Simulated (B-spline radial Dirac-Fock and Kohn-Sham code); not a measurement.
# X-ray emission lines of Pa⁵⁴⁺

System: protactinium as Pa⁵⁴⁺, configuration 1s2 2s2 2p6 3s2 3p6 3d10 4s2 4p6 4d1.

Level of theory: Dirac-Fock energy differences between relaxed states, corrected for Breit and QED terms; a radial B-spline solver. A line energy is the difference of two single-hole energies; the list is a selection of electric-dipole transitions between resolved j subshells. Correlation and solid-state effects are left out.

```tsv
line	energy (eV)	wavelength (Å)
Kβ2'	112169.0	0.11053
Kβ2''	111885.2	0.11081
Kβ1	108569.8	0.11420
Kβ3	107708.3	0.11511
Kα1	95876.6	0.12932
Kα2	92287.8	0.13435
Lγ3	20676.2	0.59965
Lγ2	20392.4	0.60799
Lγ5	19431.0	0.63807
Lβ3	17076.9	0.72603
Lβ1	16821.7	0.73705
Lβ4	16215.5	0.76460
Lβ6	15842.2	0.78262
Lη	15071.0	0.82267
Lα1	13407.7	0.92472
Lα2	13232.9	0.93694
Lℓ	11482.2	1.0798
M1-N3	4810.2	2.5775
M1-N2	4526.4	2.7391
M2-N1	4010.5	3.0915
```

Values without a named source are computed, but for edge energies of neutral atoms, which are taken from tables.
